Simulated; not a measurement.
Two members of one family (Series GeH3X), computed with an electronic-structure code in the gas phase. Binding counts from free atoms in the multiplicity of their measured ground term, without zero-point energy. A dash marks a value that wasn't run or was left out as unsound. The structures are stationary points that may keep the symmetry of their start.

First: Ge(OEt)H3 (singlet, charge 0, r2SCAN-D4/def2-SVP geometry).

Cartesian coordinates in Å:
```
Ge 2.1278 0.1954 -0.0928
O 0.5133 -0.4361 0.3353
C -0.6316 0.2279 -0.1684
C -1.8667 -0.5038 0.3134
H -0.6595 1.2836 0.1750
H -0.6175 0.2553 -1.2796
H -2.7819 -0.0170 -0.0556
H -1.8529 -1.5457 -0.0406
H -1.8944 -0.5186 1.4138
H 3.1078 -0.7451 0.6098
H 2.2588 1.6449 0.4140
H 2.2968 0.1593 -1.6245
```

```csv
level,HOMO (eV),LUMO (eV),gap (eV),vertical IE (eV),vertical triplet (eV),binding per atom (eV)
PBE-D4/def2-SVP,-5.99,-0.29,5.69,–,–,3.66
PBE-D4/def2-TZVP,-6.15,-0.53,5.62,9.51,5.81,3.63
B3LYP-D4/6-31G,-7.10,0.17,7.27,–,–,3.50
PBE0-D4/def2-TZVP,-7.68,0.34,8.03,9.78,6.17,3.59
r2SCAN0-D4/def2-TZVP,-7.91,0.57,8.48,–,–,3.56
```

Second: Ge(eta1-allyl)H3 (singlet, charge 0, r2SCAN-D4/def2-SVP geometry).

```xyz
12

Ge   -1.119   -1.219   -0.751
C     0.483   -0.065   -0.685
C     0.326    1.033    0.314
C     0.938    1.097    1.505
H     0.628    0.334   -1.702
H     1.349   -0.705   -0.447
H    -0.378    1.832    0.044
H     1.646    0.325    1.826
H     0.751    1.924    2.195
H    -2.361   -0.359   -1.032
H    -1.293   -1.929    0.600
H    -0.969   -2.268   -1.868
```

What does the change do? Estimate second minus first.


| level | Δ HOMO (eV) | Δ LUMO (eV) | Δ gap (eV) | Δ vertical IE (eV) | Δ vertical triplet (eV) | Δ binding per atom (eV) |
| --- | --- | --- | --- | --- | --- | --- |
| PBE-D4/def2-SVP | 0.07 | -0.44 | -0.50 | – | – | 0.16 |
| PBE-D4/def2-TZVP | 0.14 | -0.41 | -0.54 | -0.49 | -1.65 | 0.16 |
| B3LYP-D4/6-31G | 0.49 | 0.17 | -0.32 | – | – | 0.20 |
| PBE0-D4/def2-TZVP | 0.61 | -0.28 | -0.90 | -0.71 | -2.12 | 0.17 |
| r2SCAN0-D4/def2-TZVP | 0.72 | -0.37 | -1.09 | – | – | 0.16 |

Wall times with 12 atoms in the input: PBE-D4/def2-SVP single point (2 runs), 2.4 to 6.5 s each; B3LYP-D4/6-31G single point (2 runs), 2.7 to 7 s each; PBE-D4/def2-TZVP single point (6 runs), 3.2 to 17 s each; PBE0-D4/def2-TZVP single point (6 runs), 7.5 to 21 s each; r2SCAN0-D4/def2-TZVP single point (2 runs), 8.5 to 19 s each; r2SCAN-D4/def2-SVP relaxation (2 runs), 25 to 50 s each. They ran on 4 threads of Intel Xeon at 2.5 GHz. Launch command: `dft run in.yaml --threads 4 --pin off --events-out ev --progress --plain --max-ram 3916MiB`. Each time covers all that its run computed. The hosts were shared, so the times are rough. The program was a development build.
